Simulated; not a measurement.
The phosphorus ion P4+, configuration [He] 2s2 2p5 3s2 (not the ground configuration). Calculated with a radial shooting solver on a logarithmic mesh with Libxc functionals: scalar-relativistic Kohn-Sham, SCAN, spin-unpolarised, spherical densities, finite nucleus; meta-GGA in the generalised Kohn-Sham scheme; Fermi nuclear charge, rms radius 3.1889 fm.

Unscreened Slater integrals over Kohn-Sham orbitals (cm^-1).

\begin{tabular}{lr}
integral & value \\ \hline
F0(3s,3s) & 129380 \\
F0(3s,2p) & 169870 \\
G1(3s,2p) & 14030 \\
F0(3s,2s) & 168170 \\
G0(3s,2s) & 11192 \\
F0(3s,1s) & 187580 \\
G0(3s,1s) & 6045.9 \\
F0(2p,2p) & 434400 \\
F2(2p,2p) & 202030 \\
F0(2p,2s) & 410840 \\
G1(2p,2s) & 243500 \\
F0(2p,1s) & 605130 \\
G1(2p,1s) & 88213 \\
F0(2s,2s) & 395290 \\
F0(2s,1s) & 557270 \\
G0(2s,1s) & 47266 \\
F0(1s,1s) & 1995600 \\
\end{tabular}

Derived for the open shells (J is the average intra-shell exchange parameter used in DFT+U). 2p: J = F2/5 = 40410 cm^-1.

Cost: the run behind this needed 0.13 s of wall time on one thread of Arm Neoverse N1. The host was shared with other jobs.
